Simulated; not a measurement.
Program: an electronic-structure code. Geometries: PBE0-D4/def2-TZVP. ΔE: electronic, gas phase. CCSD(T)/CBS adds triple-zeta CCSD(T) − MP2 to the extrapolated MP2 energy (def2 sets, frozen cores). This one scheme is used for every species. Functionals use def2-TZVPP. B3LYP here is the variant with VWN-RPA as its local correlation; programs differ in this.

Reaction (redistribution): `[BH]` + `FC1N=C[SiH2]O1` → `[B]F` + `C1=NCO[SiH2]1`

Question: Is it downhill or uphill in electronic energy at CCSD(T)/CBS, and by how much? (Best estimate.)

Answer: The calculation gave: Downhill: ΔE = -338.3 kJ/mol.

Question: What do these levels give: PBE-D4, B3LYP-D4, B2PLYP, r2SCAN, PBE0, CCSD/CBS(def2)? (An estimate is asked.)

Answer: the program gave: PBE-D4 -349.7, B3LYP-D4 -345.7, B2PLYP -348.5, r2SCAN -352.8, PBE0 -346.0, CCSD/CBS(def2) -334.6 kJ/mol.

Largest T1 diagnostic among the species: 0.016.

From PBE to PBE0 (25 % exact exchange), in def2-TZVPP and without D4, ΔE moves by +4.5 kJ/mol. In def2-TZVPP, CCSD(T) changes the Hartree–Fock value by −11.8 kJ/mol (the triples alone add −3.7 kJ/mol) and MP2 changes it by −29.4 kJ/mol.

Wall times of runs on species here (2 to 10 atoms): PBE0-D4/def2-TZVPP single point (4 runs), 0.31 to 2.3 s each; CCSD(T)/def2-TZVPP single point (4 runs), 0.31 s to 1.8 min each. They ran on 2 to 4 threads of various AMD EPYC, Arm Neoverse and Intel Xeon processors. The hosts were shared, and the program was a development build.
